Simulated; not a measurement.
**C8H18 (2,3,4-trimethylpentane): the vertical ionisation energy from total energies**

C8H18 has 26 atoms, charge 0, and is taken as a singlet. As SMILES, `CC(C)C(C)C(C)C`. The coordinates come from a PBE0-D4/def2-TZVP relaxation. This is one conformer, not always the lowest.

Both states at this one shape; open shells run unrestricted unless said. 1 Eh = 27.2114 eV.

```tsv
level	program	singlet C8H18 (Eh)	doublet [C8H18]+ (Eh)	HOMO of the first (eV)
HSE06/3-21G	unnamed code	-313.586957	-313.221841	-7.77
HSE06/6-31G	unnamed code	-315.207502	-314.844124	-7.74
HSE06/6-31G* (spherical functions)	unnamed code	-315.277557	-314.915201	-7.73
```

**Question.** Work out the vertical ionisation energy at each level.

**Answer.** 
1. HSE06/3-21G: -313.221841 − (-313.586957) = 0.365116 Eh = 9.94 eV; −ε(HOMO) = 7.77 eV.
2. HSE06/6-31G: -314.844124 − (-315.207502) = 0.363378 Eh = 9.89 eV; −ε(HOMO) = 7.74 eV.
3. HSE06/6-31G* (spherical functions): -314.915201 − (-315.277557) = 0.362356 Eh = 9.86 eV; −ε(HOMO) = 7.73 eV.

No measured value is set beside it here; the levels span 9.86 to 9.94 eV.

Run times: 6 timed runs behind this (inputs of 26 atoms) took 5.4 to 52 s of wall time each (median 20 s), on one thread of Intel Xeon Platinum 8488C (Sapphire Rapids). The hosts were shared, so the times are rough. The program was a development build.
